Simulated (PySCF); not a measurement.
Several orderings of computed values.

Species are written as SMILES; each is one conformer at its optimised geometry, gas phase, non-relativistic unless stated; the electronic structure was computed with PySCF and density fitting.

Dipoles, sizes and rotational constants follow the conformer. The torsions of the flexible species, by atom-mapped SMILES:
- `[H]/[N:1]=[CH:2]\[c:3]1[cH:4][cH:5][c:6]([F:7])[cH:8][cH:9]1`: N1–C2–C3–C4 0°
- `[CH:1]#[C:2][C@@H:3]([SiH3:4])[C@H:5]([CH3:6])[SiH3:7]`: C2–C3–C5–C6 -172°
- `[CH3:1][CH:2]([CH3:3])[SiH2:4][C:5]#[C:6][SiH3:7]`: C1–C2–Si4–C5 61°
- `[CH2:1][CH2:2][O:3][Si@H:4]1[CH:5]=[CH:6][CH:7]=[C:8]1[F:9]`: C1–C2–O3–Si4 -175°, C2–O3–Si4–C5 -174°
- `[CH3:1][CH+:2][CH:3][CH:4]1[SiH2:5][CH2:6][SiH2:7]1`: C1–C2–C3–C4 178°, C2–C3–C4–Si5 104°
- `[CH2:1]=[C:2]([CH3:3])[CH2:4][CH:5][S-:6]`: C1–C2–C4–C5 -95°, C2–C4–C5–S6 -89°

The conformers of `C#C[C@@]12C(C#N)=C[C@H]3[C@@H]1[C@H]32` and `C#C[C@@H]1CO[CH][C@H](F)[SiH2]1` [doublet state] aren't listed.

Question: Rank by HOMO–LUMO gap, lowest first (PBE0/def2-SVPD at GFN2-xTB geometries).
A. `C#C[C@@H]([SiH3])[C@H](C)[SiH3]`
B. `C#C[C@@]12C(C#N)=C[C@H]3[C@@H]1[C@H]32`
C. `C([SiH3])#C[SiH2]C(C)C`
D. `[H]/N=C\c1ccc(F)cc1`

Answer: B (5.57 eV), D (5.79 eV), C (7.34 eV), A (7.59 eV).

Question: Rank by isotropic g value, highest first (unrestricted B3LYP/pcH-1, mean-field spin–orbit at GFN2-xTB geometries).
A. `C#C[C@@H]1CO[CH][C@H](F)[SiH2]1` [radical]
B. `C[CH+][CH]C1[SiH2]C[SiH2]1` [radical]
C. `C(C(C)=C)[CH][S-]` [radical]
D. `[CH2]CO[Si@H]1C=CC=C1F` [radical]

Answer: C (2.00784), B (2.00298), A (2.00284), D (2.00261).

Give the two extremes of that set as shifts from the free-electron value 2.002319.

`[CH2]CO[Si@H]1C=CC=C1F` [doublet state]: +290 ppm; `C=C(C)C[CH][S-]` [charge -1 and doublet state]: +5520 ppm.

Question: Rank by lowest triplet excitation (Tamm–Dancoff), lowest first (TDA PBE0/def2-SVPD at GFN2-xTB geometries).
A. `CC(C)[SiH2]C#C[SiH3]`
B. `[H]/N=C\c1ccc(F)cc1`
C. `C#C[C@@]12C(C#N)=C[C@H]3[C@@H]1[C@H]32`
D. `C#C[C@@H]([SiH3])[C@H](C)[SiH3]`

Answer: C (2.95 eV), B (3.49 eV), A (4.62 eV), D (5.28 eV).

Give the two extremes of that set in kJ/mol.

`C#C[C@@]12C(C#N)=C[C@H]3[C@@H]1[C@H]32`: 284 kJ/mol; `C#C[C@@H]([SiH3])[C@H](C)[SiH3]`: 509 kJ/mol.

Question: Rank by HOMO energy, highest first (PBE0/def2-SVPD at GFN2-xTB geometries).
A. `C#C[C@@H]([SiH3])[C@H](C)[SiH3]`
B. `[H]/N=C\c1ccc(F)cc1`
C. `C#C[C@@]12C(C#N)=C[C@H]3[C@@H]1[C@H]32`
D. `CC([SiH2]C#C[SiH3])C`

Answer: C (-7.15 eV), A (-7.30 eV), B (-7.42 eV), D (-7.84 eV).

Give the two extremes of that set in hartree.

`CC(C)[SiH2]C#C[SiH3]`: -0.288 Eh; `C#C[C@@]12C(C#N)=C[C@H]3[C@@H]1[C@H]32`: -0.263 Eh.

Question: Rank by static isotropic polarisability, lowest first (PBE0/def2-SVPD at GFN2-xTB geometries).
A. `C#C[C@@]12C(C#N)=C[C@H]3[C@@H]1[C@H]32`
B. `C#C[C@@H]([SiH3])[C@H](C)[SiH3]`
C. `CC(C)[SiH2]C#C[SiH3]`
D. `[H]/N=C\c1ccc(F)cc1`

Answer: D (89.0 au), A (96.9 au), B (112.5 au), C (115.6 au).

Question: Rank by lowest singlet excitation, highest first (TDDFT PBE0/def2-SVPD at GFN2-xTB geometries).
A. `[H]/N=C\c1ccc(F)cc1`
B. `C#C[C@@H]([SiH3])[C@H](C)[SiH3]`
C. `CC(C)[SiH2]C#C[SiH3]`
D. `C#C[C@@]12C(C#N)=C[C@H]3[C@@H]1[C@H]32`

Answer: B (6.37 eV), C (5.64 eV), D (4.87 eV), A (4.43 eV).

By how much do the two ends of that ranking differ?

By 1.94 eV, between `C#C[C@@H]([SiH3])[C@H](C)[SiH3]` and `[H]/N=C\c1ccc(F)cc1`.

Run times: 8 timed runs behind this (inputs of 14 to 19 atoms) took 29 s to 3.3 min of wall time each (median 87 s), on one thread of various AMD EPYC and Arm Neoverse processors. The hosts were shared, so the times are rough.
